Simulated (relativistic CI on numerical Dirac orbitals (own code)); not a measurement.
Inner-shell lines of Fl XCVII

These numbers are calculated, not measured: Dirac-Coulomb-Breit CI, separate exchange-only KLI orbitals for each configuration, model QED (radiative potential, 1s self-energy scaled to tabulated hydrogen-like ionisation energies up to Z = 110 and extrapolated), valence Slater integrals scaled by 0.9 (own radial code, finite nucleus).

Configuration list (outside the closed core 1s2 2s2 3s2 3p6): 2p⁶, 2p⁵3d, 2p⁵4s, 2p⁵4d. Levels of other configurations are missing.

The table holds the strongest lines. The upper levels have an inner-shell vacancy. Auger decay, open to those above the ionisation limit, is not computed, and radiative decays to configurations outside the model are missing too. Absolute energies can be off by a few tenths of a per cent, and at this charge the scaling can make term splittings too narrow, so close lines can change order. LS names give the leading component, which can be well under half, for lower levels too. Brackets number the levels in order of energy.

```csv
E (eV),Upper,Lower,A (s⁻¹),gA (s⁻¹)
22213.8,2p⁵3d ³P°1 [4],2p⁶ ¹S0 [1],1.31e+15,3.92e+15
22848.9,2p⁵3d ¹P°1 [9],2p⁶ ¹S0 [1],1.53e+16,4.59e+16
27719.7,2p⁵4s ¹P°1 [11],2p⁶ ¹S0 [1],4.49e+14,1.35e+15
29350.2,2p⁵4d ³P°1 [14],2p⁶ ¹S0 [1],4.09e+14,1.23e+15
29604.1,2p⁵4d ¹P°1 [19],2p⁶ ¹S0 [1],5.15e+15,1.54e+16
34251.1,2p⁵3d ³D°1 [21],2p⁶ ¹S0 [1],1.10e+16,3.29e+16
39739.7,2p⁵4s ³P°1 [24],2p⁶ ¹S0 [1],1.25e+14,3.74e+14
41384.3,2p⁵4d ³D°1 [27],2p⁶ ¹S0 [1],4.31e+15,1.29e+16
```

The calculation behind this needed 0.2 s of wall time on one thread (processor not recorded).
